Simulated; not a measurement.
The structure below was handed to an optimiser as a first guess. C2H5ClSi2 (intended: SMILES [SiH3][SiH2]C#CCl), bond Si1-H6 stretched by 1.4 A.

```xyz
10

Si    -1.4913    -0.0113     0.9569
Si     0.7335    -0.0831     0.7849
C      1.1931    -0.2105    -0.9663
C      1.4964    -0.2950    -2.1294
Cl     1.9306    -0.4163    -3.7972
H     -2.4824     2.2719    -0.4727
H     -2.0642    -1.2373     0.3817
H     -1.8695     0.0920     2.3740
H      1.2443    -1.2540     1.5127
H      1.3095     1.1435     1.3554
```
Charge 0, spin multiplicity 1.

Question: Where does a relaxation with B3LYP (VWN5)-D3(BJ)/def2-TZVP, restricted take it?

Answer: After 11 energy evaluations the energy has fallen by 87.5 kcal/mol and the intended bonds are there. Against the start: Newly counted as bonds: Si1–H6 (2.87 → 1.48 Å). The end point (Cs): minimum.

Final geometry:
Bonds (Å): Si1–Si2 2.346, Si1–H6 1.483, Si1–H7 1.483, Si1–H8 1.484, Si2–C3 1.822, Si2–H9 1.482, Si2–H10 1.482, C3–C4 1.210, C4–Cl5 1.633; angles (°): Si2–Si1–H6 109.9, Si2–Si1–H7 109.9, Si2–Si1–H8 110.1, H6–Si1–H7 109.0, H6–Si1–H8 108.9, H7–Si1–H8 108.9, Si1–Si2–C3 108.9, Si1–Si2–H9 110.6, Si1–Si2–H10 110.7, C3–Si2–H9 109.0, C3–Si2–H10 109.0, H9–Si2–H10 108.6, Si2–C3–C4 177.3, C3–C4–Cl5 179.6.

Bonds are judged by distance (1.2 times the sum of covalent radii, 1.32 for bridging hydrogen, 1.5 where pieces are held stiffly; atoms across a flat four-ring of two O, N, S or halogen bridges, and doubly bridged s-block atoms, are not joined).
